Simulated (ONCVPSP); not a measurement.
# Pseudopotential generation for bismuth (Bi): ONCV, PBE, fully relativistic.

```json
{
 "Element": "Bi",
 "Generator": "ONCVPSP 4.0.1",
 "Type": "optimised norm-conserving Vanderbilt (ONCV)",
 "Functional": "PBE",
 "Relativity": "fully relativistic",
 "Frozen core": "[Kr] 4d10 4f14 5s2",
 "Valence charge": "21",
 "Reference configuration": "5p6 5d10 6s2 6p2 (charge +1)",
 "Partial waves": "6s: rc 2.00 bohr, ncon 4, nbas 8, qcut 4.2 1/bohr, 1 projector; 5p+6p: rc 1.60 bohr, ncon 4, nbas 8, qcut 7.7 1/bohr, 2 projectors; 5d: rc 1.75 bohr, ncon 5, nbas 9, qcut 9.4 1/bohr, 2 projectors, debl 3.1 Ha",
 "Local potential": "polynomial inside 1.10 bohr (lpopt 2, dvloc0 1 Ha)",
 "Core correction": "none"
}
```

Open shells are filled in proportion to 2j + 1.

All-electron outer shells of the reference configuration (PBE, scalar-relativistic, ld1.x):

```json
{"shell": "5s", "level (eV)": "-165.93", "outermost node (bohr)": "0.44", "outermost maximum (bohr)": "0.77"}
{"shell": "4f", "level (eV)": "-160.75", "outermost node (bohr)": "–", "outermost maximum (bohr)": "0.34"}
{"shell": "5p", "level (eV)": "-104.00", "outermost node (bohr)": "0.48", "outermost maximum (bohr)": "0.86"}
{"shell": "5d", "level (eV)": "-35.19", "outermost node (bohr)": "0.51", "outermost maximum (bohr)": "1.03"}
{"shell": "6s", "level (eV)": "-22.11", "outermost node (bohr)": "0.98", "outermost maximum (bohr)": "1.86"}
{"shell": "6p", "level (eV)": "-11.44", "outermost node (bohr)": "1.14", "outermost maximum (bohr)": "2.35"}
```

(1) Is a potential produced?

Answers

(1) No. ONCVPSP 4.0.1 stopped with "ERROR pspot: first pseudo wave function has node, program will stop": the optimised pseudo-wave of the first projector has a node, so the radial equation cannot be inverted for a potential. It happened in the s channel.

Run time: the ONCVPSP run behind this lasted 0.31 s of wall time on one thread (processor not recorded).
